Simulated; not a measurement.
A set of 12 reactions (group exchange), with CCSD(T)/CBS values in kJ/mol:

```tsv
reaction	ΔE
`N[Si](F)(F)Cl` + `O=C=C[SiH3]` → `N[Si](F)([SiH3])Cl` + `O=C=CF`	347.9
`[SiH3]/C=C(\[SiH3])Cl` + `OC(F)CF` → `OC(F)([SiH3])CF` + `[SiH3]/C=C/Cl`	23.5
`[BH2][Zn][F]` + `[SiH3]S/C=C/S` → `[BH2][Zn][S][SiH3]` + `F/C=C\S`	15.1
`C#C[Si](F)(F)F` + `C=C(C)CS` → `F[Si](F)(F)CS` + `C#CC(=C)C`	22.8
`F[Si](F)(Cl)[GeH3]` + `OC(F)(F)Cl` → `F[Si](F)(F)[GeH3]` + `OC(F)(Cl)Cl`	-22.8
`C[SiH](F)S` + BH₃ → `B[SiH](C)S` + H–F	161.6
`C[O][Ga]([O]C)[O]C` + `CBF` → `CB(C)F` + `C[O][Ga]([OH])[O]C`	-116.5
`F[CH2][InH][I]` + `COC=O` → `F[CH2][InH2]` + `O=COCI`	219.7
`C[Se][InH2]` + `CC=N` → `C[Se]CC=N` + `[InH3]`	158.5
`C[Se][Ti]([OH])([F])[Cl]` + `NB[SiH2]O` → `CB(N)[SiH2]O` + `[OH][Ti]([F])([Cl])[SeH]`	-43.9
`FB[SiH3]` + `C/N=C(\C)BO` → `OBB(F)[SiH3]` + `C/C=N/C`	30.4
`[SiH3][GeH2][CH2]S` + `CCC(C)(C)C` → `CC(C)(C)C[SiH3]` + `[CH3][GeH2][CH2]S`	-5.9
```

Gas-phase electronic energies from the program, PBE0-D4/def2-TZVP geometries. CBS: MP2 limit from def2 TZ/QZ plus the TZ coupled-cluster correction, frozen cores. This one scheme is used for every species. Double bonds are as drawn, so ΔE can hold a change between cis and trans. DFT in def2-TZVPP. B3LYP here is the variant with VWN-RPA as its local correlation; programs differ in this. Elements past krypton have def2 core potentials. For Ga, Ge, I, In, Se, Ti outer-core shells are correlated without core-valence functions, which leaves a few kJ/mol of doubt a bond. Scalar relativity is left out up to krypton. One conformer a species, not always the lowest.

Give the mean, mean absolute and largest difference (level minus CCSD(T)/CBS, kJ/mol) for: PBE-D4, PBE0-D4, B3LYP-D4, r2SCAN, PBE0, B3LYP, HF/def2-TZVPP, MP2/def2-TZVPP, SCS-MP2/def2-TZVPP, CCSD/def2-TZVPP, HF/def2-QZVPP, MP2/def2-QZVPP, SCS-MP2/def2-QZVPP, CCSD/CBS(def2). (An estimate is asked.)

Computed: 
| level | mean | mean absolute | largest |
| --- | --- | --- | --- |
| PBE-D4 | -7.6 | 10.3 | -39.6 |
| PBE0-D4 | -4.8 | 7.9 | -22.8 |
| B3LYP-D4 | -2.1 | 5.2 | -17.7 |
| r2SCAN | -2.0 | 4.5 | -9.7 |
| PBE0 | -4.6 | 7.7 | -21.1 |
| B3LYP | -1.7 | 6.5 | -15.3 |
| HF/def2-TZVPP | 6.4 | 11.8 | 28.9 |
| MP2/def2-TZVPP | 2.4 | 5.2 | 20.1 |
| SCS-MP2/def2-TZVPP | 2.3 | 5.1 | 11.2 |
| CCSD/def2-TZVPP | -0.6 | 3.0 | -7.1 |
| HF/def2-QZVPP | 6.9 | 11.7 | 31.1 |
| MP2/def2-QZVPP | 3.3 | 5.8 | 22.4 |
| SCS-MP2/def2-QZVPP | 3.1 | 4.9 | 13.5 |
| CCSD/CBS(def2) | 0.6 | 1.8 | 4.4 |

The largest T1 diagnostic in the set is 0.023, for `[OH][Ti]([F])([Cl])[SeH]` (customary mark 0.02).

CCSD(T)/CBS is a level of theory with its own doubt, and the functionals carry their triple-zeta basis error, so these figures describe this set and don't rank the functionals.

Wall times of runs on species here (2 to 20 atoms): PBE-D4/def2-TZVPP single point (48 runs), 0.2 to 10 s each on 2 to 4 threads, plus one NVIDIA H100 GPU for 5 of the runs; B3LYP-D4/def2-TZVPP single point (48 runs), 0.25 to 21 s each on 2 to 4 threads, plus one NVIDIA H100 GPU for 5 of the runs; PBE0-D4/def2-TZVP relaxation (48 runs), 0.76 s to 6.5 min each on 2 to 4 threads, plus one NVIDIA H100 GPU for 6 of the runs; PBE0-D4/def2-TZVP vibrational analysis (33 runs), 1.2 s to 7.5 min each on 2 to 4 threads, plus one NVIDIA H100 GPU for one of the runs. They ran on various AMD EPYC, Arm Neoverse and Intel Xeon processors (where recorded). Some hosts and some GPUs were shared with other jobs. The program was a development build.
